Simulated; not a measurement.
A set of 12 reactions (ligand exchange), with CCSD(T)/CBS values in kJ/mol:

```json
{"reaction": "`[Cl][SnH2][SeH]` + H₂S → `[SH][SnH2][Cl]` + H₂Se", "ΔE": "19.6"}
{"reaction": "`BC(=O)O` + `NCS` → `BNCS` + `O=CO`", "ΔE": "-155.9"}
{"reaction": "`C[CH2][Zn][NH2]` + NH₃ → `[NH2][Zn][NH2]` + `CC`", "ΔE": "-43.6"}
{"reaction": "`F[CH]([AlH2])[SiH2][SiH3]` + `O[Si](O)(F)Cl` → `O[Si](F)(Cl)O[SiH3]` + `F[CH]([AlH2])[SiH3]`", "ΔE": "-100.9"}
{"reaction": "`C[Si](O)(F)[AlH][OH]` + NH₃ → `C[Si](N)(O)F` + `[OH][AlH2]`", "ΔE": "-88.7"}
{"reaction": "`[SiH3]C1CCC1` + `[AsH3]` → `[SiH3][AsH2]` + `C1CCC1`", "ΔE": "-36.7"}
{"reaction": "`O[SiH2]OP` + `N[SiH2]F` → `F[SiH2]NP` + `O[SiH2]O`", "ΔE": "7.1"}
{"reaction": "`OB[SiH2][SiH2]F` + NH₃ → `NBO` + `F[SiH2][SiH3]`", "ΔE": "-127.2"}
{"reaction": "`FB[SiH2]S` + `OCF` → `FBOCF` + `[SiH3]S`", "ΔE": "-167.6"}
{"reaction": "`BC(=C)S` + `F[SiH2]N[SiH3]` → `BN([SiH3])[SiH2]F` + `C=CS`", "ΔE": "-88.7"}
{"reaction": "`BF` + `B1N[SiH2]1` → `BN1B[SiH2]1` + H–F", "ΔE": "51.0"}
{"reaction": "`O[CH2][SnH2][OH]` + `NC=O` → `O=C[NH][SnH2][OH]` + CH₃OH", "ΔE": "-67.1"}
```

Computed with an electronic-structure code on PBE0-D4/def2-TZVP structures; ΔE is electronic, products minus reactants. CBS: MP2 limit from def2 TZ/QZ plus the TZ coupled-cluster correction, frozen cores. This one scheme is used for every species. Functionals use def2-TZVPP. B3LYP here is the variant with VWN-RPA as its local correlation; programs differ in this. def2 core potentials past Kr. For As, Se, Sn outer-core shells are correlated without core-valence functions, which leaves a few kJ/mol of doubt a bond. Scalar relativity is left out up to krypton. Each species was taken in one conformer, which may not be the lowest.

(1) Give the mean, mean absolute and largest difference (level minus CCSD(T)/CBS, kJ/mol) for: PBE-D4, r2SCAN-D4, ωB97X-V, B2PLYP, PBE0, B3LYP, HF/def2-TZVPP, SCS-MP2/def2-TZVPP, CCSD/def2-TZVPP, MP2/def2-QZVPP, SCS-MP2/def2-QZVPP, HF/CBS(def2), MP2/CBS(def2), CCSD/CBS(def2). (Best estimate.)

The largest T1 diagnostic in the set is 0.019, for `BC(=O)O` (customary mark 0.02).

CCSD(T)/CBS is a level of theory with its own doubt, and the functionals carry their triple-zeta basis error, so these figures describe this set and don't rank the functionals.

## Answers

(1) The program gave:
```tsv
level	mean	mean absolute	largest
PBE-D4	7.6	9.1	28.6
r2SCAN-D4	1.4	2.7	9.0
ωB97X-V	1.0	2.2	7.9
B2PLYP	-1.4	4.2	-8.6
PBE0	3.7	5.9	18.5
B3LYP	0.5	4.8	12.0
HF/def2-TZVPP	-7.4	11.8	-32.2
SCS-MP2/def2-TZVPP	-3.6	4.7	-13.3
CCSD/def2-TZVPP	-1.6	3.0	-5.2
MP2/def2-QZVPP	-3.2	3.3	-7.8
SCS-MP2/def2-QZVPP	-3.4	4.2	-14.1
HF/CBS(def2)	-8.0	12.6	-35.6
MP2/CBS(def2)	-2.8	3.1	-7.2
CCSD/CBS(def2)	-0.9	1.9	-4.7
```

Wall times of runs on species here (2 to 15 atoms): PBE-D4/def2-TZVPP single point (46 runs), 0.2 to 4.2 s each on 2 to 4 threads, plus one NVIDIA H100 GPU for 2 of the runs; wB97X-V/def2-TZVPP single point (46 runs), 0.4 to 12 s each on 2 to 4 threads, plus one NVIDIA H100 GPU for 2 of the runs; CCSD(T)/def2-TZVPP single point (44 runs), 0.25 s to 15 min each on 2 to 4 threads, plus one NVIDIA H100 GPU for 4 of the runs; PBE0-D4/def2-TZVP vibrational analysis (38 runs), 1.2 s to 5.5 min each on 2 to 4 threads, plus one NVIDIA H100 GPU for one of the runs. They ran on various AMD EPYC, Arm Neoverse and Intel Xeon processors (where recorded). Some hosts and some GPUs were shared, so the times are rough. The program was a development build.
